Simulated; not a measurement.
Species: Po+. Configuration: [Hg] 6p3.

All-electron calculation, scalar-relativistic Kohn-Sham, PBEsol, spin-unpolarised, spherical densities, point nucleus. Program: a radial shooting solver on a logarithmic mesh with Libxc functionals.

Energy parts (hartree):
| part | energy |
|---|---|
| total | -22186.5589 |
| kinetic | 25267.0425 |
| electron-nucleus | -55518.6745 |
| Hartree | 8461.8166 |
| exchange-correlation | -396.7435 |

Orbitals (lengths in bohr, moments of r in powers of bohr; <r^-3> diverges for s and p1/2):
orbital  occ.  eigenvalue (hartree)  <r^-3>       <r^4>
1s          2             -3427.523       -   3.131e-07
2s          2             -618.8711       -  0.00004474
2p          6             -527.8477   32570  0.00003778
3s          2             -150.4332       -    0.001598
3p          6             -124.5304    7626    0.001806
3d         10             -98.95034   911.0    0.001386
4s          2             -35.21530       -     0.03433
4p          6             -26.73245    1903     0.04640
4d         10             -17.17485   202.3     0.06135
4f         14              -6.68046   42.12     0.09148
5s          2              -6.63374       -      0.7662
5p          6              -4.21655   376.3       1.339
5d         10              -1.53466   27.60       4.126
6s          2              -0.92111       -       31.11
6p          3              -0.47839   38.52       94.26
7s          0              -0.18640       -        1397

The highest occupied level is 6p at -13.018 eV. The density falls to 0.001 e/bohr^3 at r = 4.34 bohr. For comparison, the ionisation energy in NIST's Atomic Spectra Database is 19 eV (semi-empirical). In exact Kohn-Sham theory the highest level is minus the ionisation energy, but local and semilocal functionals leave it too shallow, through self-interaction and a potential that decays too fast; potentials with the right tail come closer. Summed over all electrons, <r^2> = 62.43 bohr^2, which gives a Langevin (diamagnetic) susceptibility term of -49.4 x 10^-6 cm^3/mol.

Beside tabulated values, note that spin-unpolarised runs miss the spin-polarisation part of the exchange energy of open shells, and scalar-relativistic runs lack spin-orbit coupling.

The calculation behind this took 0.14 s of wall time on one thread (processor not recorded).
